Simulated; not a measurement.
Gas-phase electronic energies from the program, PBE0-D4/def2-TZVP geometries. CBS: MP2 limit from def2 TZ/QZ plus the TZ coupled-cluster correction, frozen cores. This one scheme is used for every species. DFT in def2-TZVPP. B3LYP here is the variant with VWN-RPA as its local correlation; programs differ in this. HSE06 is defined as in plane-wave codes. Scalar relativity is left out up to krypton. One conformer a species, not always the lowest.

Reaction (substitution at a C–Zn bond): `[CH3][Zn][N](C)C` + `O[Si]Cl` → `CO[Si]Cl` + `C[N](C)[ZnH]`

```
             level  ΔE (kJ/mol)  difference from CCSD(T)/CBS
            PBE-D4         74.0                         -8.2
           BLYP-D4         65.9                        -16.3
           PBE0-D4         74.8                         -7.4
          B3LYP-D4         67.7                        -14.5
          HSE06-D4         75.1                         -7.1
          PBE-QIDH         79.7                         -2.5
              PBE0         77.1                         -5.1
           r2SCANh         76.2                         -6.0
           r2SCAN0         76.7                         -5.5
         CAM-B3LYP         70.5                        -11.7
           LC-ωPBE         77.6                         -4.6
       HF/def2-SVP         50.8                        -31.4
     CCSD/def2-SVP         62.8                        -19.4
   CCSD/def2-TZVPP         76.3                         -5.9
SCS-MP2/def2-QZVPP         80.7                         -1.5
      HF/CBS(def2)         60.2                        -22.0
       CCSD(T)/CBS         82.2                            0
```

Largest T1 diagnostic among the species: 0.015.

Leaving LDA and LC-ωPBE aside and taking each functional with its dispersion term where it has one, the values spread over 13.8 kJ/mol, from BLYP-D4 to PBE-QIDH. LDA lies −3.6 kJ/mol from PBE without D4. The D4 term adds −4.4 kJ/mol with B3LYP and −2.2 kJ/mol with PBE0; it sums over pairs of atoms, weighted by their polarisabilities, and B3LYP, whose exchange is more repulsive, gets the larger term. In def2-TZVPP, CCSD(T) changes the Hartree–Fock value by +17.1 kJ/mol (the triples alone add +1.0 kJ/mol) and MP2 changes it by +26.2 kJ/mol.

CCSD(T)/CBS has its own doubt, a few kJ/mol, so smaller differences from it don't rank the levels.

Wall times of runs on species here (4 to 14 atoms): CCSD(T)/def2-SVP single point (2 runs), 0.55 to 1.9 s each on 2 threads; HSE06-D4/def2-TZVPP single point (2 runs), 1.2 to 3 s each on 2 threads; PBE0-D4/def2-TZVPP single point (4 runs), 1.1 to 7.5 s each on 2 to 4 threads; MP2/def2-QZVPP single point, 15 s on 2 threads; CCSD(T)/def2-TZVPP single point (2 runs), 4.7 to 48 s each on 2 threads; PBE0-D4/def2-TZVP vibrational analysis (4 runs), 26 s to 2.3 min each on 2 to 4 threads, plus one NVIDIA H100 GPU for one of the runs. The processor was Arm Neoverse V2 (where recorded). Some hosts and some GPUs were shared, and the program was a development build.
